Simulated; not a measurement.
```yaml
crystal:
  periodic: [false, false, false]
  atoms:
    - {symbol: Au, position_ang: [-0.000032, -0.000007, -0.000012]}
    - {symbol: Cl, position_ang: [1.588925, -1.522286, -0.062500]}
    - {symbol: Cl, position_ang: [-1.588893, 1.522283, 0.062512]}
basis:
  gaussian: {orbitals: def2-TZVP, initial_orbitals: start.molden}
magnetization: {spin_polarized: true, initial_magnetization: 1}
hamiltonian: {xc: pbe}
correlation: {method: rpa}
scf: {omitted_lower_state_checks: [starts]}
```

The file start.molden holds the orbitals of an earlier run on this structure, at another level or in another basis.

```sh
$ dft run in.yaml --threads 4 --pin off --events-out ev --progress --plain --max-ram 3916MiB
```

Output, abridged:

```
Functional definition: PBE
792 factors; integrals over basis functions are off by at most 9.4e-4 eV
mean field evaluation 1: about -28731.6600 eV, gradient 8.7e0 eV
mean field evaluation 2: about -28731.7610 eV, gradient 1.7e-1 eV
mean field evaluation 4: about -28731.7610 eV, gradient 1.3e-3 eV
mean field evaluation 8: about -28731.7610 eV, gradient 2.7e-6 eV
mean field -28731.76097554 eV, -1055.8727407641 hartree, gradient 4.3e-6 eV, S^2 0.751534; 0 other end points of the search recorded, 0 dependent functions left out
10 core orbitals not correlated: weight in the atoms' cores, before any rotation towards them, 1.000 or more for the frozen orbitals, at most 0.000 for the correlated occupied ones
reference -28674.49859218 eV, -1053.7683869895 hartree; 17, 16 occupied and 87, 88 virtual orbitals, 792 factors
Error: the energy between an occupied orbital and the lowest state that it is excited into in its spin channel is -0.0057 eV and must be positive: a state without a gap has no random-phase energy
```

Q: Can the result of this run be used?

A: No. The run stopped with an error. The reference has no gap: an occupied orbital lies above an empty one, and the correlation energy can't be formed.

Cost: the calculation behind this (3 atoms in its input) lasted 3.1 s of wall time on 4 threads of Arm Neoverse V1. The host was shared with other jobs. The program was a development build.
